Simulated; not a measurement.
Ti, configuration [Ar] 3d4 (not the ground configuration). Method: Dirac Kohn-Sham, PBE, spin-unpolarised, spherical densities, point nucleus; open shells are shared between the two j in proportion to 2j + 1; computed with a radial shooting solver on a logarithmic mesh with Libxc functionals.

Unscreened Slater integrals over Kohn-Sham orbitals (cm^-1). Large and small components are both included.

F0(3d5/2,3d5/2): 92947
F2(3d5/2,3d5/2): 37565
F4(3d5/2,3d5/2): 22543
F0(3d5/2,3d3/2): 93427
F2(3d5/2,3d3/2): 37796
G2(3d5/2,3d3/2): 37785
G4(3d5/2,3d3/2): 22680
F0(3d5/2,3p3/2): 123340
F2(3d5/2,3p3/2): 51186
G1(3d5/2,3p3/2): 62433
G3(3d5/2,3p3/2): 36734
F0(3d5/2,3p1/2): 123670
G3(3d5/2,3p1/2): 36723
F0(3d3/2,3d3/2): 93910
F2(3d3/2,3d3/2): 38031
F0(3d3/2,3p3/2): 124140
F2(3d3/2,3p3/2): 51661
G1(3d3/2,3p3/2): 63049
G3(3d3/2,3p3/2): 37103
F0(3d3/2,3p1/2): 124470
G1(3d3/2,3p1/2): 63070
F0(3p3/2,3p3/2): 179310
F2(3p3/2,3p3/2): 89483
F0(3p3/2,3p1/2): 180020
G2(3p3/2,3p1/2): 89800
F0(3p1/2,3p1/2): 180740

Time and hardware: the calculation behind this took 0.22 s of wall time on one thread (processor not recorded).
